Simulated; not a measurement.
Species: Ho+. Configuration: [Kr] 4d10 4f11 5s2 5p5 6s1 5f1 (not the ground configuration). Calculated with a radial shooting solver on a logarithmic mesh with Libxc functionals: scalar-relativistic Kohn-Sham, OLYP, spin-polarised, spherical densities, point nucleus; open shells are filled with parallel spins first (spin-orbit coupling, left out, can overturn this in heavy ions).

Normalised radial functions P(r) = r R(r), r in bohr:

```
   r/bohr * 5p up, o 6s up, + 5f up (the largest magnitude, 0.954, reaches the edge; | marks zero, & curves that meet)
 0.002036                             &o
 0.003344                             &o
 0.005535                             +*o
  0.00909                             +*o
  0.01493                             +o *
  0.02471                             &    *
  0.04058                           o +     *
  0.06663                          o  +   *
   0.1103                         *   +o
   0.1811                    *        |+  o
   0.2998                          o  |+   *
   0.4923                         o   | +         *
   0.8085                 *           |+      o
    1.338  *                          +   o
    2.198               o*          + |
    3.609             o         +   * |
    5.974                    +    o   *
     9.81                    +        &
    16.24                           + &
    26.67                             &
```

5p up: eigenvalue -42.051 eV, 3 radial nodes at r = 0.0894, 0.262, 0.660 bohr, <r> = 1.47 bohr, 90 % of the charge inside 2.15 bohr. 6s up: eigenvalue -13.329 eV, 5 radial nodes at r = 0.0250, 0.0993, 0.258, 0.598, 1.50 bohr, <r> = 3.23 bohr, 90 % of the charge inside 4.61 bohr. 5f up: eigenvalue -2.451 eV, 1 radial node at r = 1.27 bohr, <r> = 8.27 bohr, 90 % of the charge inside 12.1 bohr.

Timing: the run behind this needed 0.41 s on one thread of Arm Neoverse V2. The host was shared with other jobs.
